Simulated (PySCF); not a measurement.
C$_{2}$H$_{6}$Be, singlet, at a GFN2-xTB geometry (such geometries of metal compounds can be far from the true shape); B3LYP/6-31G*, IEF-PCM(chloroform) (PySCF).

PySCF was given this input:
```python
from pyscf import gto, scf, dft, solvent

mol = gto.M(
    atom='''
Be    0.00705400    0.00694702    0.00979493
C     1.33406113    0.16700397   -1.08049544
H     2.04406628   -0.65985496   -1.04182976
H     1.94309203    1.05728968   -0.92068604
H     1.03802976    0.22348657   -2.12865820
C    -1.33498712   -0.16791592    1.07920964
H    -1.90906487   -1.08131185    0.91917015
H    -2.07096663    0.63336258    1.00447690
H    -1.06781661   -0.19528840    2.13606203
''',
    basis='6-31g*',
    verbose=4,
)

mf = dft.RKS(mol)
mf.xc = 'b3lyp'
mf = mf.PCM()
mf.with_solvent.method = 'IEF-PCM'
mf.with_solvent.eps = 4.7113
mf.with_solvent.lebedev_order = 41
mf.kernel()
```

What the program printed (banner, timings and long lists left out):

```
PySCF version 2.14.0

[INPUT] verbose = 4
[INPUT] num. atoms = 9
[INPUT] num. electrons = 22
[INPUT] charge = 0
[INPUT] spin (= nelec alpha-beta = 2S) = 0
[INPUT] symmetry False subgroup None
[INPUT] Mole.unit = angstrom
[INPUT] Symbol           X                Y                Z      unit          X                Y                Z       unit  Magmom
[INPUT]  1 Be     0.007054000000   0.006947020000   0.009794930000 AA    0.013330128083   0.013127965182   0.018509735109 Bohr   0.0
[INPUT]  2 C      1.334061130000   0.167003970000  -1.080495440000 AA    2.521010169128   0.315591765015  -2.041840460441 Bohr   0.0
[INPUT]  3 H      2.044066280000  -0.659854960000  -1.041829760000 AA    3.862725449659  -1.246945156336  -1.968772914821 Bohr   0.0
[INPUT]  4 H      1.943092030000   1.057289680000  -0.920686040000 AA    3.671911771525   1.997987929529  -1.739844462310 Bohr   0.0
[INPUT]  5 H      1.038029760000   0.223486570000  -2.128658200000 AA    1.961591955548   0.422328409818  -4.022581010810 Bohr   0.0
[INPUT]  6 C     -1.334987120000  -0.167915920000   1.079209640000 AA   -2.522760036622  -0.317315100754   2.039410650590 Bohr   0.0
[INPUT]  7 H     -1.909064870000  -1.081311850000   0.919170150000 AA   -3.607609758328  -2.043383251747   1.736979845375 Bohr   0.0
[INPUT]  8 H     -2.070966630000   0.633362580000   1.004476900000 AA   -3.913559743813   1.196881813748   1.898186239452 Bohr   0.0
[INPUT]  9 H     -1.067816610000  -0.195288400000   2.136062030000 AA   -2.017880944162  -0.369041591305   4.036572221782 Bohr   0.0

nuclear repulsion = 50.6622567586658
number of shells = 30
number of NR pGTOs = 105
number of NR cGTOs = 54
basis = 6-31g*
ecp = {}

******** <class 'pyscf.solvent._attach_solvent.PCMRKS'> ********
method = PCMRKS
initial guess = minao
damping factor = 0
level_shift factor = 0
DIIS = <class 'pyscf.scf.diis.CDIIS'>
diis_start_cycle = 1
diis_space = 8
diis_damp = 0
SCF conv_tol = 1e-09
SCF conv_tol_grad = None
SCF max_cycles = 50
direct_scf = True
direct_scf_tol = 1e-13
XC library pyscf.dft.libxc version 7.1.2
    S. Lehtola, C. Steigemann, M. J. T. Oliveira, and M. A. L. Marques,  SoftwareX 7, 1–5 (2018)
XC functionals = b3lyp
    P. J. Stephens, F. J. Devlin, C. F. Chabalowski, and M. J. Frisch,  J. Phys. Chem. 98, 11623 (1994)
radial grids:
    Treutler-Ahlrichs [JCP 102, 346 (1995); DOI:10.1063/1.469408] (M4) radial grids

becke partition: Becke, JCP 88, 2547 (1988); DOI:10.1063/1.454033
pruning grids: <function nwchem_prune>
grids dens level: 3
symmetrized grids: False
atomic radii adjust function: <function treutler_atomic_radii_adjust>
small_rho_cutoff = 0
******** <class 'pyscf.solvent.pcm.PCM'> (In testing) ********

WARN: PCM is an experimental feature. It is still in testing.
Features and APIs may be changed in the future.

lebedev_order = 41 (590 grids per sphere)
eps = 4.7113
frozen = False
Set gradient conv threshold to 3.16228e-05
Initial guess from minao.
tot grids = 100808
PCM E_diel = -0.000478287303935319
Solvent Energy = -0.000478287303935319
init E= -94.4474737353449
  HOMO = -0.35408260959133  LUMO = -0.0272478769557304  gap/eV = 8.89363
PCM E_diel = -0.00228102369456874
Solvent Energy = -0.00228102369456874
cycle= 1 E= -94.4985682823418  delta_E= -0.0511  |g|= 0.558  |ddm|=  2.5
  HOMO = -0.184322999615133  LUMO = 0.0513206531813857  gap/eV = 6.41219
PCM E_diel = -0.00182529355561781
Solvent Energy = -0.00182529355561781
cycle= 2 E= -94.4662964071223  delta_E= 0.0323  |g|= 0.641  |ddm|= 1.05
  HOMO = -0.27525587145485  LUMO = 0.0278959110256457  gap/eV = 8.24918
PCM E_diel = -0.00198616168645298
Solvent Energy = -0.00198616168645298
cycle= 3 E= -94.5811569723234  delta_E= -0.115  |g|= 0.0119  |ddm|= 0.574
  HOMO = -0.274830280224952  LUMO = 0.0278261770790595  gap/eV = 8.23570
PCM E_diel = -0.00192187445903833
Solvent Energy = -0.00192187445903833
cycle= 4 E= -94.5811994197966  delta_E= -4.24e-05  |g|= 0.00291  |ddm|= 0.0179
  HOMO = -0.274405991650039  LUMO = 0.0282372182348593  gap/eV = 8.23534
PCM E_diel = -0.00194976894675389
Solvent Energy = -0.00194976894675389
cycle= 5 E= -94.5812021525968  delta_E= -2.73e-06  |g|= 0.000187  |ddm|= 0.00371
  HOMO = -0.274507700934034  LUMO = 0.0281760665954068  gap/eV = 8.23644
PCM E_diel = -0.00194905559880498
Solvent Energy = -0.00194905559880498
cycle= 6 E= -94.5812021684724  delta_E= -1.59e-08  |g|= 1.7e-05  |ddm|= 0.000478
  HOMO = -0.274500307042047  LUMO = 0.0281834023315574  gap/eV = 8.23644
PCM E_diel = -0.00194924837123822
Solvent Energy = -0.00194924837123822
cycle= 7 E= -94.5812021685981  delta_E= -1.26e-10  |g|= 2e-06  |ddm|= 3.54e-05
  HOMO = -0.27450009305566  LUMO = 0.0281833543805141  gap/eV = 8.23644
PCM E_diel = -0.00194923690899072
Solvent Energy = -0.00194923690899072
Extra cycle  E= -94.5812021685983  delta_E= -1.42e-13  |g|= 1.83e-06  |ddm|= 4.14e-06
converged SCF energy = -94.5812021685983
```
